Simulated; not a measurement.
Cartesian coordinates (Å):
```xyz
8

C     -1.1703     0.0842     0.2288
C     -0.1490    -0.7682    -0.3172
B      0.3439     0.5704     0.1974
B      1.1870    -0.7580    -0.5311
H     -1.6082    -0.1834     1.1855
H     -1.8763     0.5459    -0.4546
H      0.9789     1.5077     0.5102
H      2.2941    -0.9986    -0.8190
```
Charge 0, spin multiplicity 1.

All values below come from frozen-core CCSD(T)/cc-pVTZ // CAM-B3LYP-D3(BJ)/def2-TZVP.

```yaml
HF energy: -127.38298 Ha
MP2 correlation energy: -0.52439 Ha
```

Problem. Estimate the CCSD correlation energy, the (T) correction, the total energy and the T1 diagnostic.

Solution. 
| Property | Result |
|---|---|
| CCSD correlation energy | -0.54808 Ha |
| (T) correction | -0.02856 Ha |
| CCSD(T) total energy | -127.95962 Ha |
| T1 diagnostic | 0.012 |
